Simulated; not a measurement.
Abstraction of H: C2H8InN + C2H5Mg → C2H7InN + C2H6Mg

Species: C2H8InN `C[CH2][InH][NH2]`, singlet; C2H5Mg `C[CH2][Mg]`, doublet; C2H7InN `C[CH2][In][NH2]`, doublet; C2H6Mg `C[CH2][MgH]`, singlet. A radical takes H: the energy is the difference in strength between the In–H bond broken and the Mg–H bond made.

Shapes, held fixed at every level: PBE0-D4/def2-TZVP. Flexible molecules stand in one conformer, not always the lowest. Programs: an electronic-structure code. Electronic energies: no zero-point or thermal term.

(1) Estimate ΔE of this reaction.

Answers

(1) The highest level, CCSD(T)/def2-TZVPP, gives ΔE = +15.4 kJ/mol; the levels span +7.1 to +18.9. The column of differences is taken from that level and isn't an error. No measured value is set beside it here. Open shells run unrestricted. For atoms past krypton def2 sets carry core potentials with scalar relativity. Outer-core shells of In, Mg are correlated, in sets that cover them unevenly. Core time is wall time times threads, on shared x86 and Arm servers, and rough.

```
               level                   kind  ΔE (kJ/mol)  less CCSD(T)/def2-TZVPP core time (sum over the molecules)
       HF/def2-TZVPP           Hartree–Fock        +17.7                     +2.3                                  –
   PBE-D4/def2-TZVPP                    GGA        +13.6                     -1.8                               28 s
r2SCAN-D4/def2-TZVPP               meta-GGA        +11.0                     -4.4                               47 s
 B3LYP-D4/def2-TZVPP          global hybrid         +7.1                     -8.3                               40 s
  PBE0-D4/def2-TZVPP          global hybrid        +18.9                     +3.5                               32 s
   B2PLYP/def2-TZVPP          double hybrid         +8.5                     -6.9                               56 s
  CCSD(T)/def2-TZVPP  coupled cluster or CI        +15.4                      0.0                            7.4 min
```

Run times: 27 timed runs behind this (inputs of 8 to 12 atoms) needed 1.4 to 89 s of wall time each (median 3.1 s), on 2 to 4 threads of AMD EPYC 7R13 or Intel Xeon Platinum 8581C (where recorded), plus one NVIDIA H100 GPU for 2 of the runs. Among them: PBE0-D4/def2-TZVPP single point (4 runs), 1.6 to 8.5 s each on 2 to 4 threads; PBE0-D4/def2-TZVP vibrational analysis (3 runs), 59 to 89 s each on 2 to 4 threads. This isn't a like-for-like benchmark. Some hosts and some GPUs were shared with other jobs. The program was a development build.
